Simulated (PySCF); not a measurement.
The geometry has D3d symmetry (within 0.05 Å) and had no frequency check at the DFT level, so a distortion to lower symmetry isn't ruled out.

B3LYP has the VWN-RPA correlation part, as in Gaussian. Delta-SCF ions had no search for a lower state. Excitations are Tamm–Dancoff values on a coarser integration grid. The basis has no diffuse functions, so Rydberg states are missing or too high.

**C12H24KO6 (charge +1) with the pieces (SMILES) C1COCCOCCOCCOCCOCCO1 (charge 1, multiplicity 1)**

The numbers are results of B3LYP-D3(BJ)/def2-SVP // PBE0-D3(BJ)/def2-SVP (PySCF), not measurements.

HOMO: -10.41 eV
LUMO: -2.92 eV
HOMO–LUMO gap: 7.50 eV
S1 excitation (TDA): 6.80 eV
S1 oscillator strength: 0.006
T1 excitation (TDA): 6.74 eV
S1–T1 gap (TDA): 0.07 eV
vertical ionisation energy (Delta-SCF): 11.83 eV
vertical electron affinity (Delta-SCF): 2.09 eV
charge on the central atom (Mulliken): 0.54 e
charge on the central atom (meta-Löwdin): 0.74 e
total energy: -41420.89 eV
cost: around 100 core-minutes (rough)

Bonds (Å): K1–O4 2.790, K1–O7 2.788, K1–O10 2.787, K1–O13 2.789, K1–O16 2.790, K1–O19 2.791, C2–C3 1.503, C2–O19 1.406, C2–H20 1.106, C2–H21 1.107, C3–O4 1.406, C3–H22 1.107, C3–H23 1.107, O4–C5 1.406, C5–C6 1.503, C5–H24 1.107, C5–H25 1.107, C6–O7 1.406, C6–H26 1.107, C6–H27 1.107, O7–C8 1.406, C8–C9 1.503, C8–H28 1.107, C8–H29 1.107, C9–O10 1.406, C9–H30 1.107, C9–H31 1.107, O10–C11 1.406, C11–C12 1.503, C11–H32 1.107, C11–H33 1.107, C12–O13 1.406, C12–H34 1.107, C12–H35 1.107, O13–C14 1.406, C14–C15 1.503, C14–H36 1.107, C14–H37 1.107, C15–O16 1.406, C15–H38 1.107, C15–H39 1.107, O16–C17 1.406, C17–C18 1.503, C17–H40 1.107, C17–H41 1.107, C18–O19 1.406, C18–H42 1.107, C18–H43 1.107. Angles (°): O4–K1–O7 60.3, O4–K1–O10 119.8, O4–K1–O13 179.9, O4–K1–O16 119.7, O4–K1–O19 60.2, O7–K1–O10 60.3, O7–K1–O13 119.8, O7–K1–O16 179.9, O7–K1–O19 119.7, O10–K1–O13 60.3, O10–K1–O16 119.7, O10–K1–O19 180.0, O13–K1–O16 60.3, O13–K1–O19 119.7, O16–K1–O19 60.2, C3–C2–O19 109.4, C3–C2–H20 108.8, C3–C2–H21 109.8, O19–C2–H20 110.7, O19–C2–H21 110.5, H20–C2–H21 107.6, C2–C3–O4 109.4, C2–C3–H22 108.8, C2–C3–H23 109.8, O4–C3–H22 110.7, O4–C3–H23 110.5, H22–C3–H23 107.6, K1–O4–C3 115.5, K1–O4–C5 115.4, C3–O4–C5 113.5, O4–C5–C6 109.4, O4–C5–H24 110.5, O4–C5–H25 110.7, C6–C5–H24 109.8, C6–C5–H25 108.8, H24–C5–H25 107.6, C5–C6–O7 109.4, C5–C6–H26 108.8, C5–C6–H27 109.8, O7–C6–H26 110.7, O7–C6–H27 110.5, H26–C6–H27 107.6, K1–O7–C6 115.5, K1–O7–C8 115.4, C6–O7–C8 113.5, O7–C8–C9 109.4, O7–C8–H28 110.7, O7–C8–H29 110.5, C9–C8–H28 108.8, C9–C8–H29 109.8, H28–C8–H29 107.6, C8–C9–O10 109.4, C8–C9–H30 108.8, C8–C9–H31 109.8, O10–C9–H30 110.7, O10–C9–H31 110.5, H30–C9–H31 107.6, K1–O10–C9 115.5, K1–O10–C11 115.5, C9–O10–C11 113.5, O10–C11–C12 109.4, O10–C11–H32 110.7, O10–C11–H33 110.5, C12–C11–H32 108.8, C12–C11–H33 109.8, H32–C11–H33 107.6, C11–C12–O13 109.4, C11–C12–H34 108.8, C11–C12–H35 109.8, O13–C12–H34 110.7, O13–C12–H35 110.5, H34–C12–H35 107.6, K1–O13–C12 115.4, K1–O13–C14 115.5, C12–O13–C14 113.5, O13–C14–C15 109.4, O13–C14–H36 110.7, O13–C14–H37 110.5, C15–C14–H36 108.8, C15–C14–H37 109.8, H36–C14–H37 107.6, C14–C15–O16 109.4, C14–C15–H38 108.8, C14–C15–H39 109.8, O16–C15–H38 110.7, O16–C15–H39 110.5, H38–C15–H39 107.6, K1–O16–C15 115.5, K1–O16–C17 115.5, C15–O16–C17 113.5, O16–C17–C18 109.4, O16–C17–H40 110.7, O16–C17–H41 110.5, C18–C17–H40 108.8, C18–C17–H41 109.8, H40–C17–H41 107.6, C17–C18–O19 109.4, C17–C18–H42 108.8, C17–C18–H43 109.8, O19–C18–H42 110.7, O19–C18–H43 110.5, H42–C18–H43 107.6, K1–O19–C2 115.5, K1–O19–C18 115.5, C2–O19–C18 113.5.
Charge +1, spin multiplicity 1.
